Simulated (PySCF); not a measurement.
Predicted microwave data (PBE0/pcSseg-1 in PySCF (dipole) on a GFN2-xTB geometry, gas phase) for one isomer of C6H6FN:

| Property | Result |
| --- | --- |
| Rotational constants | A = 3763, B = 1805, C = 1221 MHz |
| Dipole components | \|μa\| = 2.86 D, \|μb\| = 0.10 D, \|μc\| = 0.81 D |
| Inertial defect | -0.26 u·Å² |
| κ | -0.54 |

Task: Which structure is it? (One computed conformer of each.)
A. `[CH3:1][C:2]#[C:3]/[CH:4]=[N:5]\[CH:6]=[CH:7]/[F:8]` with C4–N5–C6–C7 52°
B. `Nc1ccc(F)cc1` (4-fluoroaniline)
C. `Nc1cccc(F)c1`

Result: C. It is Nc1cccc(F)c1, an asymmetric top. The candidates at the same level (rigid rotor, commonest isotopes):

| SMILES | A (MHz) | B (MHz) | C (MHz) | μa (D) | μb (D) | μc (D) | Δ (u·Å²) | point group | rotor |
| --- | --- | --- | --- | --- | --- | --- | --- | --- | --- |
| Nc1cccc(F)c1 | 3763 | 1805 | 1221 | 2.86 | 0.10 | 0.81 | -0.26 | near Cs | asymmetric top |
| CC#C/C=N\C=C/F | 3125 | 1444 | 1107 | 2.01 | 1.07 | 1.36 | -55.35 | C1 | asymmetric top |
| Nc1ccc(F)cc1 | 5639 | 1467 | 1165 | 3.16 | 0.00 | 0.86 | -0.30 | Cs | asymmetric top |

`Nc1ccc(F)cc1` has A 50 % too high; `CC#C/C=N\C=C/F` has B 20 % too low. No structure here is proved a minimum.

Cost: 3 timed runs behind this (PBE0/pcSseg-1 NMR shielding; inputs of 14 atoms) took 15 to 20 s of wall time each, on one thread (processor not recorded).
